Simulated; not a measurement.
Species: Es LXIII. Configuration: [Kr] 4d1 (the NIST ground configuration).

Calculated with a radial shooting solver on a logarithmic mesh with Libxc functionals: non-relativistic Kohn-Sham, LB94 model potential, spin-polarised, spherical densities, point nucleus; open shells are filled with parallel spins first (spin-orbit coupling, left out, can overturn this in heavy ions); relativity is left out, which matters for an element this heavy.

Energy parts (eV):
kinetic: 745381.14
electron-nucleus: -1610717.68
Hartree: 129805.85
(The LB94 potential has no energy functional, so no total or exchange-correlation energy is given.)

Orbitals (lengths in bohr, moments of r in powers of bohr; <r^-3> diverges for s and p1/2; r(90%) holds 90 % of the orbital's charge):
| orbital | occ. | eigenvalue (eV) | <r^-3> | <r^4> | r(90%) | <r^2> |
|---|---|---|---|---|---|---|
| 1s down | 1 | -120922.5 | - | 2.430e-07 | 0.0271 | 0.0003109 |
| 1s up | 1 | -120922.4 | - | 2.430e-07 | 0.0271 | 0.0003109 |
| 2s up | 1 | -24323.06 | - | 0.00003724 | 0.0972 | 0.004729 |
| 2s down | 1 | -24322.12 | - | 0.00003723 | 0.0972 | 0.004729 |
| 2p up | 3 | -23720.78 | 35590 | 0.00002295 | 0.0862 | 0.003463 |
| 2p down | 3 | -23720.28 | 35590 | 0.00002294 | 0.0862 | 0.003463 |
| 3s down | 1 | -8833.708 | - | 0.001076 | 0.224 | 0.02717 |
| 3s up | 1 | -8833.341 | - | 0.001076 | 0.224 | 0.02717 |
| 3p up | 3 | -8544.461 | 8513 | 0.0009188 | 0.216 | 0.02461 |
| 3p down | 3 | -8544.459 | 8508 | 0.0009189 | 0.216 | 0.02462 |
| 3d up | 5 | -8015.539 | 1561 | 0.0005665 | 0.193 | 0.01838 |
| 3d down | 5 | -8014.616 | 1560 | 0.0005668 | 0.193 | 0.01839 |
| 4s up | 1 | -4402.498 | - | 0.01359 | 0.419 | 0.09961 |
| 4s down | 1 | -4399.090 | - | 0.01359 | 0.419 | 0.09959 |
| 4p up | 3 | -4269.173 | 2953 | 0.01300 | 0.415 | 0.09664 |
| 4p down | 3 | -4265.881 | 2956 | 0.01300 | 0.415 | 0.09661 |
| 4d up | 1 | -4035.307 | 530.6 | 0.01124 | 0.403 | 0.08818 |
| 4d down | 0 | -4032.561 | 531.8 | 0.01123 | 0.403 | 0.08811 |

The highest occupied level is 4d up at -4035.3 eV. The density falls to 0.001 e/bohr^3 at r = 0.77 bohr. Spin moment in Bohr magnetons: 1. For comparison, the ionisation energy in NIST's Atomic Spectra Database is 4120 eV (theoretical). In exact Kohn-Sham theory the highest level is minus the ionisation energy, but local and semilocal functionals leave it too shallow, through self-interaction and a potential that decays too fast; potentials with the right tail come closer. The electron density at the nucleus is 7.032e+05 e/bohr^3. Summed over all electrons, <r^2> = 1.284 bohr^2, which gives a Langevin (diamagnetic) susceptibility term of -1.02 x 10^-6 cm^3/mol. The spin density at the nucleus is -1.470 e/bohr^3 (1s 0.381, 2s -3.698, 3s 3.949, 4s -2.102).

Run time: the calculation behind this took 0.18 s (wall time) on one thread (processor not recorded).
